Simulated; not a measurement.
Reactions of FH$_{6}$NOSi$_{2}$, SMILES `N[SiH](O)[SiH2]F`.

Calculated with an electronic-structure code (gas phase, PBE0-D4/def2-TZVP geometries, no zero-point term in ΔE). CCSD(T)/CBS is the MP2 limit (def2-TZVPP, def2-QZVPP) plus CCSD(T) − MP2 in def2-TZVPP, frozen cores. This one scheme is used for every species. Elements past krypton have def2 core potentials. For Ge, Sn outer-core shells are correlated without core-valence functions, which leaves a few kJ/mol of doubt a bond. Scalar relativity is left out up to krypton. One conformer a species, not always the lowest.

Task: Order these by ΔE at CCSD(T)/CBS, lowest first. (An estimate is asked.)
A. `N[SiH](O)[SiH2]F` + `N[SiH2][O][SnH3]` → `N[SiH2]O[SiH](N)O` + `F[SiH2][SnH3]`
B. `N[SiH](O)[SiH2]F` + `[SiH3][CH2][SnH2][SH]` → `N[SiH](O)[SiH2][SiH3]` + `F[CH2][SnH2][SH]`
C. `N[SiH](O)[SiH2]F` + H₂S → `N[SiH](O)S` + `F[SiH3]`
D. `N[SiH](O)[SiH2]F` + `NC(=O)CCl` → `NC(=O)[SiH2]F` + `N[SiH](O)CCl`
E. `N[SiH](O)[SiH2]F` + `N[SiH](Cl)Cl` → `N[SiH](O)[Si](N)(Cl)Cl` + `F[SiH3]`
F. `N[SiH](O)[SiH2]F` + NH₃ → `N[SiH2][SiH](N)O` + H–F
G. `N[SiH](O)[SiH2]F` + `[CH3][GeH2][CH]=O` → `O[SiH2][SiH2]F` + `[CH3][GeH]([NH2])[CH]=O`
H. `N[SiH](O)[SiH2]F` + `CO[SiH2]F` → `F[SiH2]O[SiH2]F` + `C[SiH](N)O`

Result: H (-2.62 eV), A (-1.41 eV), C (-0.90 eV), D (-0.31 eV), E (-0.15 eV), G (+0.62 eV), F (+0.85 eV), B (+2.43 eV).

Largest T1 diagnostic: 0.015, for `NC(=O)[SiH2]F`.

Wall-clock times of runs on species here (2 to 14 atoms): PBE0-D4/def2-TZVPP single point (24 runs), 0.15 to 11 s each on 2 to 4 threads, plus one NVIDIA H100 GPU for 3 of the runs; PBE0-D4/def2-TZVP vibrational analysis (14 runs), 1.2 s to 3.4 min each on 2 to 4 threads. They ran on various AMD EPYC, Arm Neoverse and Intel Xeon processors (where recorded). Some hosts and some GPUs were shared with other jobs. The program was a development build.
